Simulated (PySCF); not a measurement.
Field gradients from PBE0/pcSseg-1 densities (PySCF, non-relativistic) at PBE0-D3(BJ)/def2-SVP geometries, isolated species, one conformer each; χzz is the principal value of largest magnitude, with Q(14N) = 0.02044 b, Q(33S) = −0.0678 b. The small basis limits the accuracy of the gradients.

(1) These 14N couplings (χzz in MHz, η) are listed in rising order: (-5.938, 0.10); (-5.423, 0.37); (-4.540, 0.04); (-4.291, 0.25); (-3.363, 0.20); (2.280, 0.10). Assign them to: the imine nitrogen of `C=Nc1ccsc1`; the nitrile nitrogen of `CC(C)(C#N)CC(Cl)Cl`; the nitrogen bridging silicon atoms of `[CH3][GeH2][N]([SiH3])[SiH3]`; the silicon-bound nitrogen of `[SiH3]C[SiH2][NH][GeH3]`; the nitrogen bonded to 2 C and P of `[BH3-][P+](N(C)C)(N(C)C)N(C)C`; the isothiocyanate nitrogen of `CCN=C=S`.

(2) Rank these 33S sites by the size of the quadrupole coupling, smallest first.
A. The sulfur bonded to C of `CCN=C=S`
B. The thiol sulfur of `N#CCCS`
C. The thiophene-type sulfur of `C=Nc1ccsc1`

## Answers

(1) -5.938 MHz, η 0.10: the nitrogen bonded to 2 C and P of `[BH3-][P+](N(C)C)(N(C)C)N(C)C`; -5.423 MHz, η 0.37: the imine nitrogen of `C=Nc1ccsc1`; -4.540 MHz, η 0.04: the nitrile nitrogen of `CC(C)(C#N)CC(Cl)Cl`; -4.291 MHz, η 0.25: the silicon-bound nitrogen of `[SiH3]C[SiH2][NH][GeH3]`; -3.363 MHz, η 0.20: the nitrogen bridging silicon atoms of `[CH3][GeH2][N]([SiH3])[SiH3]`; 2.280 MHz, η 0.10: the isothiocyanate nitrogen of `CCN=C=S`.

(2) C (29.23 MHz), A (33.56 MHz), B (47.31 MHz).

All sites together:

```
nucleus                                                                 site  Vzz (au)     η  χzz (MHz)
    14N                                     the imine nitrogen of C=Nc1ccsc1    -1.129  0.37     -5.423
    14N                           the nitrile nitrogen of CC(C)(C#N)CC(Cl)Cl    -0.945  0.04     -4.540
    14N  the nitrogen bridging silicon atoms of [CH3][GeH2][N]([SiH3])[SiH3]    -0.700  0.20     -3.363
    14N                the silicon-bound nitrogen of [SiH3]C[SiH2][NH][GeH3]    -0.893  0.25     -4.291
    14N    the nitrogen bonded to 2 C and P of [BH3-][P+](N(C)C)(N(C)C)N(C)C    -1.236  0.10     -5.938
    14N                               the isothiocyanate nitrogen of CCN=C=S     0.475  0.10      2.280
    33S                                           the thiol sulfur of N#CCCS    -2.969  0.62      47.31
    33S                              the thiophene-type sulfur of C=Nc1ccsc1     1.835  0.54     -29.23
    33S                                    the sulfur bonded to C of CCN=C=S     2.107  0.10     -33.56
```

Timing: 7 timed runs behind this (PBE0/pcSseg-1 NMR shielding; inputs of 10 to 32 atoms) took 7.7 s to 1.9 min of wall time each (median 19 s), on one thread of Arm Neoverse N1 or Arm Neoverse V1 (where recorded). Some hosts were shared with other jobs.
